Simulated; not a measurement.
Reactions of CH5GeN, SMILES `[CH3][Ge][NH2]`.

Calculated with an electronic-structure code (gas phase, PBE0-D4/def2-TZVP geometries, no zero-point term in ΔE). CCSD(T)/CBS adds triple-zeta CCSD(T) − MP2 to the extrapolated MP2 energy (def2 sets, frozen cores). This one scheme is used for every species. Functionals use def2-TZVPP. B3LYP here is the variant with VWN-RPA as its local correlation; programs differ in this. def2 core potentials past Kr. For Br, Ge, Mo, Sn outer-core shells are correlated without core-valence functions, which leaves a few kJ/mol of doubt a bond. Scalar relativity is left out up to krypton. Each species was taken in one conformer, which may not be the lowest.

```
                                                                                       reaction  B3LYP-D4 (kcal/mol)  r2SCAN-D4 (kcal/mol)  B2PLYP (kcal/mol)  PBE0-D4 (kcal/mol)  CCSD(T)/CBS(def2) (kcal/mol)
                                      `[CH3][Ge][NH2]` + `N[Si]Br` → `[CH3][Ge][Br]` + `N[Si]N`                 -5.2                  -4.3               -4.6                -4.8                          -4.0
                                      `[CH3][Ge][NH2]` + `O[SiH3]` → `[CH3][Ge][O][SiH3]` + NH₃                 -6.6                  -5.5               -6.0                -5.3                          -5.8
                  `[CH3][Ge][NH2]` + `C[O][GeH]([F])[SH]` → `C[O][GeH]([F])[S]C` + `[NH2][GeH]`                 10.1                  11.0               11.0                10.4                          11.4
                                               `[CH3][Ge][NH2]` + CH₃SH → `C[S][Ge][NH2]` + CH₄                -29.6                 -30.1              -28.5               -29.2                         -27.8
                                                 `[CH3][Ge][NH2]` + H₂O → `[NH2][Ge][OH]` + CH₄                -25.2                 -25.2              -25.6               -23.0                         -22.6
                          `[CH3][Ge][NH2]` + `[SH][SnH2][Cl]` → `C[S][SnH2][Cl]` + `[NH2][GeH]`                 10.3                  11.3               11.4                10.6                          11.5
                                                 `[CH3][Ge][NH2]` + HCl → `[NH2][Ge][Cl]` + CH₄                -38.2                 -37.9              -37.5               -36.8                         -35.3
                            `[CH3][Ge][NH2]` + `CB(N)O[SiH3]` → `[NH2][Ge][O][SiH3]` + `CB(C)N`                  0.6                   0.5                0.2                 1.2                           1.2
`[CH3][Ge][NH2]` + `[CH3][Mo](=[O])(=[O])[Cl]` → `[CH3][Ge][Cl]` + `[CH3][Mo]([NH2])(=[O])=[O]`                 -1.2                   0.8                1.5                -0.6                           1.2
                                                     `[CH3][Ge][NH2]` + H₂ → `[NH2][GeH]` + CH₄                 -9.2                  -8.2               -9.5                -8.8                          -7.5
```

Largest T1 diagnostic: 0.025, for `[CH3][Mo]([NH2])(=[O])=[O]`.

Wall-clock times of runs on species here (2 to 13 atoms): PBE0-D4/def2-TZVPP single point (26 runs), 0.05 to 11 s each on 2 to 4 threads, plus one NVIDIA H100 GPU for one of the runs; B3LYP-D4/def2-TZVPP single point (26 runs), 0.1 to 14 s each on 2 to 4 threads, plus one NVIDIA H100 GPU for one of the runs; r2SCAN-D4/def2-TZVPP single point (26 runs), 0.2 to 13 s each on 2 to 4 threads, plus one NVIDIA H100 GPU for one of the runs; CCSD(T)/def2-TZVPP single point (26 runs), 0.1 s to 3.3 min each on 2 to 4 threads, plus one NVIDIA H100 GPU for 8 of the runs; PBE0-D4/def2-TZVP relaxation (26 runs), 0.15 s to 1.8 min each on 2 to 4 threads, plus one NVIDIA H100 GPU for 3 of the runs; PBE0-D4/def2-TZVP vibrational analysis (22 runs), 0.15 s to 7.9 min each on 2 to 4 threads. They ran on various AMD EPYC, Arm Neoverse and Intel Xeon processors (where recorded). Some hosts and some GPUs were shared, so the times are rough. The program was a development build.
